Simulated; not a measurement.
`FC(F)(F)B(Cl)Cl` and `CNC(F)(F)F` differ in one atom or group.

PBE0-D4/def2-TZVP geometries, multiplicity 1.

| property | `FC(F)(F)B(Cl)Cl` |
| --- | --- |
| HOMO–LUMO gap (PBE0/def2-TZVPP) / eV | 7.31 |
| HOMO–LUMO gap (PBE/def2-TZVPP) / eV | 4.85 |
| HOMO energy (PBE0/def2-TZVPP) / eV | -9.73 |
| HOMO energy (ωB97M-V/def2-TZVPP) / eV | -12.01 |
| HOMO energy (B3LYP/def2-TZVPP) / eV | -9.50 |
| LUMO energy (ωB97M-V/def2-TZVPP) / eV | -0.28 |

Question: Give the same properties after the change, and the shifts. (Estimate.)

Answer: The calculation gave: 
```tsv
property	`CNC(F)(F)F`	shift
HOMO–LUMO gap (PBE0/def2-TZVPP) / eV	9.07	1.76
HOMO–LUMO gap (PBE/def2-TZVPP) / eV	6.66	1.81
HOMO energy (PBE0/def2-TZVPP) / eV	-8.02	1.71
HOMO energy (ωB97M-V/def2-TZVPP) / eV	-10.42	1.59
HOMO energy (B3LYP/def2-TZVPP) / eV	-7.79	1.71
LUMO energy (ωB97M-V/def2-TZVPP) / eV	2.45	2.73
```

With PBE0 the HOMO rises by 1.71 eV and the LUMO rises by 3.49 eV, so the gap widens by about 1.78 eV. PBE moves the HOMO by 1.73 eV and ωB97M-V by 1.59 eV.

B3LYP here is the variant with VWN-RPA as its local correlation; programs differ in this.

Positive LUMOs are unbound, so they and the gaps depend on the basis.

Wall-clock times of runs on species here (7 to 10 atoms): PBE0-D4/def2-TZVPP single point (2 runs), 3.7 to 4.1 s each; PBE0-D4/def2-TZVP vibrational analysis (2 runs), 2.5 to 2.9 min each. They ran on 4 threads of Arm Neoverse V1 or Intel Xeon Platinum 8259CL. The hosts were shared, and the program was a development build.
